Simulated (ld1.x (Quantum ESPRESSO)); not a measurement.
# Ag (Z = 47) PAW: all-electron and pseudo phase curves

| Property | Result |
| --- | --- |
| Element | Ag |
| Generator | ld1.x (Quantum ESPRESSO) 7.5 |
| Type | PAW |
| Functional | PBE |
| Relativity | non-relativistic |
| Frozen core | [Ar] 3d10 |
| Valence charge | 19 |
| Reference configuration | 4s2 4p6 4d9 5s2 5p0 |
| Partial waves | 4s (bound): rcut 1.60, rcutus 1.75 bohr; 5s (bound): rcut 1.60, rcutus 1.75 bohr; 4p (bound): rcut 1.35, rcutus 1.85 bohr; 5p (bound, empty): rcut 1.35, rcutus 1.85 bohr; 4d (bound): rcut 1.40, rcutus 1.70 bohr; 4d channel at -0.1 Ry: rcut 1.40, rcutus 1.70 bohr |
| Local potential | all-electron potential smoothed inside 1.80 bohr (lloc = -2) |
| Core correction | Bessel-smoothed model core, default radius (core density twice the valence density) |
| Augmentation charge | PSQ, inside the norm-conserving radii |

The phase is arctan(r·u′/u) with u = r·R(r), unwrapped; energies in Ry, scanned from -9 to 5 Ry. A pole is an energy at which the radial function vanishes at the test radius. The pseudo phase is shifted by a multiple of π to meet the all-electron one at the reference energy, and phase errors are pseudo minus all-electron; the curves can meet again beyond the range given. Levels narrower than the energy grid can be missing from the lists of poles.

```tsv
channel	radius (bohr)	reference energy (Ry)	poles, all-electron	poles, pseudo	unbroken range about the reference energy with phases within 0.05 rad	phase error 1 Ry above the reference energy (rad)
s	2.00	-0.38	-6.64	-6.64	the whole range	-0.001
p	2.00	-0.10	-4.24	-4.24	the whole range	-0.001
d	2.00	-0.85	-0.10	-0.10	the whole range	+0.000
```

Phases in the d channel:

```json
{"E (Ry)": "-9.00", "all-electron": "1.402", "pseudo": "1.402"}
{"E (Ry)": "-8.76", "all-electron": "1.399", "pseudo": "1.399"}
{"E (Ry)": "-8.52", "all-electron": "1.397", "pseudo": "1.397"}
{"E (Ry)": "-8.28", "all-electron": "1.394", "pseudo": "1.394"}
{"E (Ry)": "-8.04", "all-electron": "1.391", "pseudo": "1.391"}
{"E (Ry)": "-7.80", "all-electron": "1.388", "pseudo": "1.388"}
{"E (Ry)": "-7.56", "all-electron": "1.385", "pseudo": "1.385"}
{"E (Ry)": "-7.32", "all-electron": "1.382", "pseudo": "1.382"}
{"E (Ry)": "-7.08", "all-electron": "1.379", "pseudo": "1.379"}
{"E (Ry)": "-6.84", "all-electron": "1.375", "pseudo": "1.375"}
{"E (Ry)": "-6.60", "all-electron": "1.371", "pseudo": "1.371"}
{"E (Ry)": "-6.36", "all-electron": "1.367", "pseudo": "1.367"}
{"E (Ry)": "-6.12", "all-electron": "1.362", "pseudo": "1.362"}
{"E (Ry)": "-5.88", "all-electron": "1.357", "pseudo": "1.357"}
{"E (Ry)": "-5.64", "all-electron": "1.352", "pseudo": "1.352"}
{"E (Ry)": "-5.40", "all-electron": "1.347", "pseudo": "1.347"}
{"E (Ry)": "-5.16", "all-electron": "1.341", "pseudo": "1.341"}
{"E (Ry)": "-4.92", "all-electron": "1.334", "pseudo": "1.334"}
{"E (Ry)": "-4.68", "all-electron": "1.327", "pseudo": "1.327"}
{"E (Ry)": "-4.44", "all-electron": "1.318", "pseudo": "1.318"}
{"E (Ry)": "-4.20", "all-electron": "1.309", "pseudo": "1.309"}
{"E (Ry)": "-3.96", "all-electron": "1.299", "pseudo": "1.299"}
{"E (Ry)": "-3.72", "all-electron": "1.287", "pseudo": "1.287"}
{"E (Ry)": "-3.48", "all-electron": "1.273", "pseudo": "1.273"}
{"E (Ry)": "-3.24", "all-electron": "1.256", "pseudo": "1.256"}
{"E (Ry)": "-3.00", "all-electron": "1.236", "pseudo": "1.236"}
{"E (Ry)": "-2.76", "all-electron": "1.211", "pseudo": "1.211"}
{"E (Ry)": "-2.52", "all-electron": "1.178", "pseudo": "1.178"}
{"E (Ry)": "-2.28", "all-electron": "1.134", "pseudo": "1.134"}
{"E (Ry)": "-2.04", "all-electron": "1.069", "pseudo": "1.069"}
{"E (Ry)": "-1.80", "all-electron": "0.966", "pseudo": "0.966"}
{"E (Ry)": "-1.56", "all-electron": "0.773", "pseudo": "0.773"}
{"E (Ry)": "-1.32", "all-electron": "0.348", "pseudo": "0.349"}
{"E (Ry)": "-1.08", "all-electron": "-0.461", "pseudo": "-0.461"}
{"E (Ry)": "-0.84", "all-electron": "-1.074", "pseudo": "-1.074"}
{"E (Ry)": "-0.60", "all-electron": "-1.347", "pseudo": "-1.347"}
{"E (Ry)": "-0.36", "all-electron": "-1.484", "pseudo": "-1.484"}
{"E (Ry)": "-0.12", "all-electron": "-1.567", "pseudo": "-1.567"}
{"E (Ry)": "0.12", "all-electron": "-1.624", "pseudo": "-1.624"}
{"E (Ry)": "0.36", "all-electron": "-1.667", "pseudo": "-1.667"}
{"E (Ry)": "0.60", "all-electron": "-1.702", "pseudo": "-1.702"}
{"E (Ry)": "0.84", "all-electron": "-1.734", "pseudo": "-1.734"}
{"E (Ry)": "1.08", "all-electron": "-1.762", "pseudo": "-1.762"}
{"E (Ry)": "1.32", "all-electron": "-1.790", "pseudo": "-1.790"}
{"E (Ry)": "1.56", "all-electron": "-1.819", "pseudo": "-1.819"}
{"E (Ry)": "1.80", "all-electron": "-1.848", "pseudo": "-1.848"}
{"E (Ry)": "2.04", "all-electron": "-1.880", "pseudo": "-1.880"}
{"E (Ry)": "2.28", "all-electron": "-1.916", "pseudo": "-1.915"}
{"E (Ry)": "2.52", "all-electron": "-1.956", "pseudo": "-1.956"}
{"E (Ry)": "2.76", "all-electron": "-2.005", "pseudo": "-2.004"}
{"E (Ry)": "3.00", "all-electron": "-2.063", "pseudo": "-2.063"}
{"E (Ry)": "3.24", "all-electron": "-2.137", "pseudo": "-2.135"}
{"E (Ry)": "3.48", "all-electron": "-2.231", "pseudo": "-2.229"}
{"E (Ry)": "3.72", "all-electron": "-2.357", "pseudo": "-2.353"}
{"E (Ry)": "3.96", "all-electron": "-2.526", "pseudo": "-2.520"}
{"E (Ry)": "4.20", "all-electron": "-2.753", "pseudo": "-2.744"}
{"E (Ry)": "4.44", "all-electron": "-3.039", "pseudo": "-3.026"}
{"E (Ry)": "4.68", "all-electron": "-3.353", "pseudo": "-3.338"}
{"E (Ry)": "4.92", "all-electron": "-3.642", "pseudo": "-3.626"}
```

The calculation behind this took 0.84 s on one thread (processor not recorded).
